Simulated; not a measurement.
Program: an electronic-structure code.

The input (input.yaml):

```yaml
crystal:
  periodic: [false, false, false]
  atoms:
    - { symbol: Zr, position_ang: [-0.202366, -0.154782, 0.032745] }
    - { symbol: Cl, position_ang: [-0.101967, -0.262399, 2.375082] }
    - { symbol: "N", position_ang: [1.787558, 0.199801, -0.519402] }
    - { symbol: H, position_ang: [2.506286, -0.202581, 0.105999] }
    - { symbol: H, position_ang: [2.263323, 0.71105, -1.237184] }
    - { symbol: O, position_ang: [-1.212966, 1.415592, -0.581428] }
    - { symbol: H, position_ang: [-1.295456, 2.372809, -0.828734] }
    - { symbol: Cl, position_ang: [-0.815735, -2.339779, -0.70004] }
basis:
  gaussian: { orbitals: def2-SVP }
hamiltonian:
  xc: b3lyp
md:
  timestep: 1.0
  n_steps: 25
  ensemble: nvt_langevin
  temperature: 1500.0
  initial_velocities: maxwell_boltzmann
  seed: 27212
  friction: 0.005
  dt: 0.5
```

Launched with:

```bash
$ dft run input.yaml --threads 4 --pin off --max-ram 5120MiB --backend cpu --events-out ev --progress --plain --runs-dir out
```

Q: What happens when this is run?

A: The input was rejected before any iteration.

```
Error: YAML parse error: error: line 24 column 3: unknown field `dt`, expected one of timestep, n_steps, ensemble, temperature, temperature_schedule, friction, pressure, stress_2d, fix_cell, beads, quantum_up_to, nose_hoover, initial_velocities, initial_site_velocities, seed, constraints, density_extrapolation, masses
  --> <input>:24:3
   |
22 |   seed: 27212
23 |   friction: 0.005
24 |   dt: 0.5
   |   ^ unknown field `dt`, expected one of timestep, n_steps, ensemble, temperature, temperature_schedule, friction, pressure, stress_2d, fix_cell, beads, quantum_up_to, nose_hoover, initial_velocities, initial_site_velocities, seed, constraints, density_extrapolation, masses
```

Timing: the B3LYP/def2-SVP dynamics run behind this (8 atoms in its input) lasted 0.03 s of wall time on 4 threads of Arm Neoverse V1. The host was shared, and the program was a development build.
